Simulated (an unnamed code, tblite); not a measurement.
Cost and result up the ladder for Cu(NH3)(vinyl) (C₂H₆CuN) (10 atoms). The state is a singlet with charge 0. Geometry: PBE-D4/def2-SVP.

Cartesian coordinates in Å:
```
Cu -0.4848 0.1482 0.0154
N -1.6301 1.7365 -0.2330
H -2.6314 1.5144 -0.1233
H -1.5217 2.1534 -1.1701
H -1.4173 2.4818 0.4474
C 0.5893 -1.3652 0.2516
C 1.9362 -1.4274 0.1339
H 0.0990 -2.3283 0.5156
H 2.5539 -0.5478 -0.1254
H 2.5071 -2.3656 0.2880
```

The unnamed code on 4 threads of Arm Neoverse V1 on a shared host; xTB runs through tblite on one thread. Times are rough, summed over both states, and most runs start from the orbitals of an earlier one. PBE0-D4/def2-TZVP serves as the yardstick here, not as an exact answer. The other state is a doublet.

The xTB rows come from tblite.

Raw xTB energies of ions are shifted by several eV.

| level | functions | wall time | vertical IE (eV) | difference from PBE0-D4/def2-TZVP (eV) |
| --- | --- | --- | --- | --- |
| GFN2-xTB | 27 | – | 11.47 | 3.86 |
| GFN1-xTB | 33 | – | 12.87 | 5.26 |
| PBE-D4/def2-TZVP (with forces) | 174 | 13 s | 7.67 | 0.06 |
| PBE0-D4/def2-TZVP | 174 | 15 s | 7.61 | 0.00 |
| r2SCAN-D4/def2-TZVP | 174 | 21 s | 7.56 | -0.05 |
